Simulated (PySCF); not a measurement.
NICS in rings of unrelated molecules.

Probes without a nucleus sit at each ring's centroid and 1 Å off its mean plane on both sides; NICS is minus the shielding there, NICSzz its component along the normal. Level: GIAO PBE0/pcSseg-1 (PySCF, non-relativistic, gas phase) on the PBE0-D3(BJ)/def2-SVP geometries, one conformer each. Atom numbers follow the mapped SMILES.

Question: Order these rings by mean NICS(1)zz, lowest (most negative) first (ppm).
A. ring C8–C9–C10–C11–C12–C13 in `[CH3:1][CH2:2][CH2:3][c:4]1[cH:5][cH:6][cH:7][c:8]2[cH:9][cH:10][cH:11][cH:12][c:13]12`
B. ring N6–C7–C8–C9–C10 in `[CH3:1]/[CH:2]=[CH:3]/[O:4][SiH2:5][N:6]1[CH2:7][CH2:8][CH2:9][CH2:10]1`
C. ring Si3–C7–C8–C9–O10 in `[CH2:1]=[CH:2][Si@:3]1([N:4]([CH3:5])[CH3:6])[CH2:7][CH2:8][CH2:9][O:10]1`
D. ring C6–C7–C8–C9–C10 in `[CH3:1][C:2](=[O:3])[NH:4][SiH2:5][CH:6]1[CH2:7][CH2:8][CH2:9][CH2:10]1`
E. ring C4–C5–C6–C7–C9–C10 in `[CH3:1][P@@H:2](=[O:3])[c:4]1[cH:5][cH:6][c:7]([F:8])[cH:9][cH:10]1`

Answer: A (-28.8), E (-27.5), B (-5.9), D (-4.3), C (-2.0).

| SMILES | ring | NICS(0) | NICS(1) | NICS(1)zz | HOMA | rms pucker (Å) | ring atoms with four or more neighbours |
| --- | --- | --- | --- | --- | --- | --- | --- |
| CCCc1cccc2ccccc12 | 6-membered carbocycle; formal bonds all aromatic | -8.9 | -11.7 | -28.8 | 0.79 | 0.00 | 0 |
| C[P@@H](=O)c1ccc(F)cc1 | 6-membered carbocycle; formal bonds all aromatic | -9.9 | -11.4 | -27.5 | 0.99 | 0.00 | 0 |
| C/C=C/O[SiH2]N1CCCC1 | 5-membered ring with N; formal bonds all single | -7.3 | -4.0 | -5.9 | – | 0.17 | 4 |
| CC(=O)N[SiH2]C1CCCC1 | 5-membered carbocycle; formal bonds all single | -5.9 | -4.1 | -4.3 | – | 0.18 | 5 |
| C=C[Si@]1(N(C)C)CCCO1 | 5-membered ring with O and Si; formal bonds all single | -5.2 | -2.9 | -2.0 | – | 0.17 | 4 |

NICS(0) gives another order. The isotropic NICS(1) gives another order. HOMA uses Krygowski's 1993 parameters; it is left out where a ring has a four-coordinate atom, a triple bond, no multiple bond or a kind of bond without parameters. NICS(1) and NICS(1)zz are means over the two faces.

Time and hardware: 5 timed runs behind this (PBE0/pcSseg-1 NMR shielding; inputs of 18 to 27 atoms) needed 50 s to 2 min of wall time each (median 65 s), on 1 to 2 threads of various Arm Neoverse and Intel Xeon processors. The hosts were shared with other jobs, which can slow a run.
